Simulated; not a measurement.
Reaction (formal exchange of groups at the Sn–As bond): `[F][SnH2][AsH2]` + `OC(F)(F)F` → `[F][SnH2][C](F)(F)F` + `O[AsH2]`

Isolated molecules relaxed with PBE0-D4/def2-TZVP; ΔE leaves out vibrations. CCSD(T)/CBS adds triple-zeta CCSD(T) − MP2 to the extrapolated MP2 energy (def2 sets, frozen cores). Functionals use def2-TZVPP. B3LYP here is the variant with VWN-RPA as its local correlation; programs differ in this. Elements past krypton have def2 core potentials. For As, Sn outer-core shells are correlated without core-valence functions, which leaves a few kJ/mol of doubt a bond. Scalar relativity is left out up to krypton. One conformer a species, not always the lowest.

```
             level  ΔE (kcal/mol)  difference from CCSD(T)/CBS
         revPBE-D4           26.5                         -3.2
           PBE0-D4           32.0                          2.3
          B3LYP-D4           27.8                         -1.9
        r2SCAN0-D4           33.7                          4.0
          BHLYP-D4           31.7                          2.0
            B2PLYP           28.3                         -1.4
          PBE-QIDH           33.0                          3.3
            r2SCAN           30.5                          0.8
              PBE0           32.0                          2.3
             B3LYP           27.8                         -1.9
           r2SCANh           31.9                          2.2
    MP2/def2-TZVPP           30.1                          0.4
SCS-MP2/def2-TZVPP           28.2                         -1.5
    MP2/def2-QZVPP           30.1                          0.4
     MP2/CBS(def2)           30.5                          0.8
    CCSD/CBS(def2)           30.4                          0.7
       CCSD(T)/CBS           29.7                            0
```

Largest T1 diagnostic among the species: 0.014.

From BLYP to BHLYP (50 % exact exchange), in def2-TZVPP and without D4, ΔE moves by +7.2 kcal/mol. In def2-TZVPP, CCSD(T) changes the Hartree–Fock value by −4.6 kcal/mol (the triples alone add −0.7 kcal/mol) and MP2 changes it by −3.9 kcal/mol. Leaving LDA and LC-ωPBE aside and taking each functional with its dispersion term where it has one, the values, not all of them listed here, spread over 9.7 kcal/mol, from BLYP-D4 to r2SCAN0-D4. LDA lies +5.2 kcal/mol from PBE without D4.

CCSD(T)/CBS has its own doubt, a few kJ/mol and more with outer-core shells, so smaller differences from it don't rank the levels.

Wall-clock times of runs on species here (5 to 8 atoms): revPBE-D4/def2-TZVPP single point (4 runs), 0.9 to 4.2 s each on 2 threads; PBE0-D4/def2-TZVPP single point (4 runs), 1.1 to 6 s each on 2 threads; BLYP-D4/def2-TZVPP single point (4 runs), 0.9 s to 2.4 min each on 2 threads; LC-wPBE/def2-TZVPP single point (3 runs), 1.1 to 5.5 s each on 2 threads; PBE0-D4/def2-TZVP relaxation (4 runs), 8 s to 1.7 min each on 2 threads, plus one NVIDIA H100 GPU for one of the runs; PBE0-D4/def2-TZVP vibrational analysis (4 runs), 28 s to 2.9 min each on 2 threads, plus one NVIDIA H100 GPU for one of the runs. They ran on various AMD EPYC, Arm Neoverse and Intel Xeon processors (where recorded). Some hosts and some GPUs were shared, and the program was a development build.
